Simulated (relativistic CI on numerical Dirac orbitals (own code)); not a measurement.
# Electric-dipole transitions in Hs¹⁰⁵⁺

Method of calculation: Dirac-Coulomb-Breit CI, orbitals from a KLI potential per configuration, model QED (radiative potential, 1s self-energy scaled to tabulated hydrogen-like ionisation energies), unscaled Slater integrals (own radial code, finite nucleus).

Configurations in the expansion (outside the closed core 1s2): 2s, 2p, 3s, 3p, 3d, 4s, 4p, 4d, 4f, 5s, 5p, 5d, 5f, 5g, 6s, 6p, 6d. Levels of other configurations are missing.

| λ vac (nm) | Lower | Upper | A (s⁻¹) | gf | Branching (%) |
| --- | --- | --- | --- | --- | --- |
| 0.03947 | 2p ²P°1/2 [2] | 3d ²D3/2 [7] | 8.62e+15 | 8.05e-01 | 84.9 |
| 0.04132 | 2p ²P°3/2 [3] | 4d ²D5/2 [14] | 2.61e+15 | 4.01e-01 | 73.8 |
| 0.04293 | 2s ²S1/2 [1] | 3p ²P°1/2 [5] | 4.91e+15 | 2.71e-01 | 99.4 |
| 0.05511 | 2p ²P°3/2 [3] | 3d ²D5/2 [8] | 7.95e+15 | 2.17e+00 | 97.8 |
| 0.10633 | 3p ²P°3/2 [6] | 5d ²D5/2 [21] | 4.40e+14 | 4.48e-01 | 23.8 |
| 0.10639 | 3d ²D3/2 [7] | 5f ²F°5/2 [20] | 6.06e+14 | 6.17e-01 | 58.6 |
| 0.11182 | 3d ²D5/2 [8] | 5f ²F°7/2 [23] | 5.75e+14 | 8.63e-01 | 60.3 |
| 0.11554 | 3p ²P°1/2 [5] | 4d ²D3/2 [12] | 5.46e+14 | 4.37e-01 | 12.1 |
| 0.12552 | 2s ²S1/2 [1] | 2p ²P°3/2 [3] | 5.91e+14 | 5.58e-01 | 99.4 |
| 0.15225 | 3p ²P°3/2 [6] | 4d ²D5/2 [14] | 8.67e+14 | 1.81e+00 | 24.5 |
| 0.15237 | 3d ²D3/2 [7] | 4f ²F°5/2 [13] | 1.75e+15 | 3.65e+00 | 89.3 |
| 0.16246 | 3d ²D5/2 [8] | 4f ²F°7/2 [15] | 1.73e+15 | 5.47e+00 | 95.2 |
| 0.18616 | 3p ²P°3/2 [6] | 4s ²S1/2 [9] | 5.15e+14 | 5.35e-01 | 34.2 |
| 0.32723 | 4p ²P°3/2 [11] | 5d ²D5/2 [21] | 1.75e+14 | 1.69e+00 | 9.4 |
| 0.32750 | 4d ²D3/2 [12] | 5f ²F°5/2 [20] | 3.10e+14 | 2.99e+00 | 30.0 |
| 0.34621 | 4f ²F°5/2 [13] | 5g ²G7/2 [22] | 5.34e+14 | 7.68e+00 | 93.6 |
| 0.34625 | 4d ²D5/2 [14] | 5f ²F°7/2 [23] | 3.26e+14 | 4.69e+00 | 34.1 |
| 0.35490 | 4f ²F°7/2 [15] | 5g ²G9/2 [24] | 5.35e+14 | 1.01e+01 | 96.9 |
| 0.40768 | 4p ²P°3/2 [11] | 5s ²S1/2 [16] | 1.67e+14 | 8.33e-01 | 18.6 |
| 0.42273 | 3s ²S1/2 [4] | 3p ²P°3/2 [6] | 9.68e+13 | 1.04e+00 | 5.9 |
| 0.43306 | 3p ²P°1/2 [5] | 3d ²D3/2 [7] | 6.39e+13 | 7.19e-01 | 0.6 |
| 0.60306 | 5p ²P°3/2 [18] | 6d ²D5/2 [29] | 5.09e+13 | 1.67e+00 | 4.7 |
| 0.76116 | 5p ²P°3/2 [18] | 6s ²S1/2 [25] | 6.55e+13 | 1.14e+00 | 11.7 |
| 1.0238 | 4s ²S1/2 [9] | 4p ²P°3/2 [11] | 2.35e+13 | 1.47e+00 | 2.2 |
| 1.0459 | 4p ²P°1/2 [10] | 4d ²D3/2 [12] | 1.94e+13 | 1.27e+00 | 0.4 |
| 2.0396 | 5s ²S1/2 [16] | 5p ²P°3/2 [18] | 7.59e+12 | 1.89e+00 | 1.1 |
| 2.0809 | 5p ²P°1/2 [17] | 5d ²D3/2 [19] | 6.77e+12 | 1.76e+00 | 0.3 |
| 3.5812 | 6s ²S1/2 [25] | 6p ²P°3/2 [27] | 2.99e+12 | 2.30e+00 | 0.7 |
| 3.6513 | 6p ²P°1/2 [26] | 6d ²D3/2 [28] | 2.75e+12 | 2.20e+00 | 0.2 |
| 8.8662 | 5p ²P°3/2 [18] | 5d ²D5/2 [21] | 1.16e+11 | 8.19e-01 | 0.0 |

Terms are leading LS components. Brackets give the number of a level in order of energy, since labels repeat. The list gives strong lines, with weight on those to low levels, without lines whose two gauges differ by over a factor of 2.5. Levels whose partners in the same complex of configurations lie outside the list can be far off, and so can their lines. Rates are taken at the computed energies, electric ones in the length gauge.

At this charge energies of transitions that change n are usually good to better than 1 %, and those within a shell (Δn = 0) to a few per cent.

Run time: the calculation behind this needed 1.3 s (wall time) on one thread (processor not recorded).
